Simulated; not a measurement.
Reactions of `BrC=CBr`.

Program: an electronic-structure code. Geometries: PBE0-D4/def2-TZVP. ΔE: electronic, gas phase. CCSD(T)/CBS is the MP2 limit (def2-TZVPP, def2-QZVPP) plus CCSD(T) − MP2 in def2-TZVPP, frozen cores. This one scheme is used for every species, atoms too. Double bonds are as drawn, so ΔE can hold a change between cis and trans. Functionals use def2-TZVPP. Open shells (•) are unrestricted, without spin–orbit coupling. Spin–orbit coupling would lower the free atoms: a little for C; clearly for Br. Elements past krypton have def2 core potentials. Bonds to Br, I are less sure, by a few kJ/mol each and by 10 to 20 or more in all where they break to atoms, as the def2 sets lack core-valence functions. Scalar relativity is left out up to krypton. One conformer a species, not always the lowest.

```tsv
reaction	CCSD(T)/CBS(def2) (kJ/mol)
`Br/C=C\Br` + H–F → `F/C=C/Br` + HBr	36
`Br/C=C\Br` + `O[SiH3]` → `[SiH3]O/C=C\Br` + HBr	?
`Br/C=C\Br` → 2 Br• + 2 C• + 2 H•	2088
`Br/C=C\Br` + H₂ → `C=CBr` + HBr	-76
`Br/C=C\Br` + HI → `Br/C=C/I` + HBr	-13
```

Fill in the missing values. (Best estimate.)

The program gave: `Br/C=C\Br` + `O[SiH3]` → `[SiH3]O/C=C\Br` + HBr: +14.3 kJ/mol.

Largest T1 diagnostic: 0.011, for `[SiH3]O/C=C\Br`.

Wall-clock times of runs on species here (2 to 10 atoms): PBE0-D4/def2-TZVPP single point (10 runs), 0.05 to 4.7 s each; PBE0-D4/def2-TZVP vibrational analysis (9 runs), 0.15 s to 1.9 min each. They ran on 2 to 4 threads of various AMD EPYC, Arm Neoverse and Intel Xeon processors (where recorded). Some hosts were shared with other jobs. The program was a development build.
